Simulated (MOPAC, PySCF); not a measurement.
[Zn(OH)(N(CH3)2)], neutral singlet in the gas phase. 

Cartesian coordinates (Å):
```xyz
12

Zn     0.1598    -0.0006     0.0131
O     -0.2221     0.6994    -1.5813
H      0.2847     0.2648    -2.2918
N      0.3470    -0.5101     1.7516
C      1.4955    -0.1016     2.5274
C     -0.2727    -1.7179     2.2462
H      1.2148     0.0802     3.5958
H      2.3258    -0.8577     2.5504
H      1.9262     0.8471     2.1441
H      0.4037    -2.6145     2.2440
H     -0.6119    -1.5907     3.3056
H     -1.1722    -1.9839     1.6523
```
Charge 0, multiplicity 1.

All levels are single points at this geometry (PBE-D3(BJ)/def2-SVP); Pople sets use spherical d functions. Orbital energies aren't observables, and empty levels follow the basis.

| level | HOMO (eV) | LUMO (eV) | gap (eV) | dipole (D) | vertical IE, Delta-SCF (eV) |
|---|---|---|---|---|---|
| TPSSh-D3(BJ)/def2-TZVP in PySCF | -5.25 | -1.10 | 4.15 | 1.90 | – |
| B3LYP/3-21G in PySCF | -5.18 | -0.76 | 4.42 | 2.15 | – |
| B3LYP/6-311+G** (LANL2DZ on Zn) in PySCF | -5.67 | -1.40 | 4.28 | 2.26 | – |
| B3LYP/6-31G* (LANL2DZ on Zn) in PySCF | -5.36 | -0.94 | 4.41 | 2.00 | 7.64 |
| B3LYP/LANL2DZ in PySCF | -5.34 | -1.11 | 4.22 | 2.67 | – |
| HF/3-21G in PySCF | -8.58 | 1.74 | 10.32 | 2.70 | – |
| HF/6-31G* (LANL2DZ on Zn) in PySCF | -8.81 | 1.87 | 10.68 | 2.43 | 6.53 |
| AM1 in MOPAC | -8.81 | 0.61 | 9.43 | 2.21 | – |
| PM3 in MOPAC | -8.75 | -0.01 | 8.74 | 2.09 | – |
